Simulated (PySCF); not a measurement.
Computed magnetic data of one metal complex (SC-NEVPT2 in the d shell, PySCF, with spin-orbit coupling):

| T / K | χT / cm³ K mol⁻¹ | μeff / μB |
| --- | --- | --- |
| 2 | 0.466 | 1.93 |
| 5 | 0.466 | 1.93 |
| 10 | 0.466 | 1.93 |
| 20 | 0.467 | 1.93 |
| 30 | 0.468 | 1.93 |
| 50 | 0.469 | 1.94 |
| 75 | 0.471 | 1.94 |
| 100 | 0.473 | 1.94 |
| 150 | 0.476 | 1.95 |
| 200 | 0.480 | 1.96 |
| 250 | 0.483 | 1.97 |
| 300 | 0.487 | 1.97 |

Powder magnetisation at 2 K: 0.21 μB at 0.5 T, 0.40 μB at 1 T, 0.71 μB at 2 T, 0.90 μB at 3 T, 1.06 μB at 5 T, 1.10 μB at 7 T.

Task: Which of these complexes, all computed at model or optimised geometries, gave the data?
A. [Cu(NCS)4]2- (d9, square planar)
B. Nb(CH3)4 (d1, tetrahedral)
C. [Cu(NH3)4]2+ (d9, tetrahedral)
D. [NbBr6]2- (d1, octahedral)

Result: A. [Cu(NCS)4]2- (d9, square planar) has NEVPT2: 2S+1 = 2, 1.97 μB at 300 K, 1.93 μB at 10 K, 1.10 μB at 7 T. The others: Nb(CH3)4 (d1, tetrahedral) has NEVPT2: 2S+1 = 2, 1.69 μB at 300 K, 1.67 μB at 10 K, 0.94 μB at 7 T; [Cu(NH3)4]2+ (d9, tetrahedral) has NEVPT2: 2S+1 = 2, 2.39 μB at 300 K, 1.66 μB at 10 K, 0.93 μB at 7 T; [NbBr6]2- (d1, octahedral) has NEVPT2: 2S+1 = 2, 1.10 μB at 300 K, 0.22 μB at 10 K, 0.01 μB at 7 T.

The d shell alone is too small an active space for Nb(CH3)4 (an active orbital has only 0.50 squared overlap with the free ion's shell): its levels, fitted parameters, g values and moments show what this model gives and aren't sound predictions.

The d shell alone is too small an active space for [NbBr6]2- (an active orbital has only 0.62 squared overlap with the free ion's shell): its levels, fitted parameters, g values and moments show what this model gives and aren't sound predictions.

Timing: 4 timed runs behind this (inputs of 7 to 17 atoms) took 9.7 s to 2.5 min of wall time each, on one thread of various AMD EPYC, Arm Neoverse and Intel Xeon processors. The hosts were shared, so the times are rough.
